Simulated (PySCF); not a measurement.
iodine (I2), singlet, at a GFN2-xTB geometry (core potentials on I); HF/def2-SVP, IEF-PCM(water) run with PySCF.

This input is right and runs as meant.

Here is a job for PySCF.
```python
from pyscf import gto, scf, solvent

mol = gto.Mole()
mol.atom = '''
    I    -0.00000000   -0.00000000   -1.33192123
    I     0.00000000    0.00000000    1.33192123
'''
mol.basis = 'def2-svp'
mol.ecp = {'I': 'def2-svp'}
mol.verbose = 4
mol.build()

mf = scf.RHF(mol)
mf = mf.PCM()
mf.with_solvent.method = 'IEF-PCM'
mf.with_solvent.eps = 78.3553
mf.kernel()
```

It converges to -593.31905 Eh.

Edit:
```diff
 mf.with_solvent.method = 'IEF-PCM'
-mf.with_solvent.eps = 78.3553
+mf.with_solvent.eps = 'water'
 mf.kernel()
```

What does the program do after this edit?

Eps was given the solvent's name. The program stops before any SCF cycle: `TypeError: unsupported operand type(s) for -: 'str' and 'float'`.

Edit:
```diff
 mf.with_solvent.method = 'IEF-PCM'
-mf.with_solvent.eps = 78.3553
+mf.with_solvent.eps = 1.78
 mf.kernel()
```

Predict the outcome of the edited job.

The optical dielectric constant of water was typed for the static one. The run ends without an error, but with the wrong result: -593.31708 Eh against -593.31905 Eh for the correct input (1.23 kcal/mol).

Edit:
```diff
 mf = scf.RHF(mol)
-mf = mf.PCM()
-mf.with_solvent.method = 'IEF-PCM'
-mf.with_solvent.eps = 78.3553
+mf.PCM()
 mf.kernel()
```

Predict the outcome of the edited job.

mf.PCM() returns a new object, which wasn't kept. The run ends without an error, but with the wrong result: -593.31616 Eh against -593.31905 Eh for the correct input (1.81 kcal/mol).
